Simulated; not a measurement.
Species: Fe2+. Configuration: [Ne] 3s1.5 3p6 3d6.5 (fractional occupations, a model configuration). Calculated with a radial shooting solver on a logarithmic mesh with Libxc functionals: scalar-relativistic Kohn-Sham, LDA (Slater exchange, VWN5 correlation), spin-polarised, spherical densities, point nucleus; open shells are filled with parallel spins first.

Unscreened Slater integrals over Kohn-Sham orbitals (cm^-1). They are taken over the spin-up orbitals.

integral,value
"F0(3d,3d)",194010
"F2(3d,3d)",89022
"F4(3d,3d)",55233
"F0(3d,3p)",210790
"F2(3d,3p)",98936
"G1(3d,3p)",122720
"G3(3d,3p)",74124
"F0(3d,3s)",215520
"G2(3d,3s)",92963
"F0(3p,3p)",232270
"F2(3p,3p)",115920
"F0(3p,3s)",237880
"G1(3p,3s)",157410
"F0(3s,3s)",244020

Derived for the open shells (J is the average intra-shell exchange parameter used in DFT+U). 3d: Racah B = F2/49 - 5 F4/441 = 1191 cm^-1, C = 35 F4/441 = 4384 cm^-1, C/B = 3.68, F4/F2 = 0.620, J = (F2 + F4)/14 = 10300 cm^-1.

Cost: the run behind this took 0.12 s of wall time on one thread (processor not recorded).
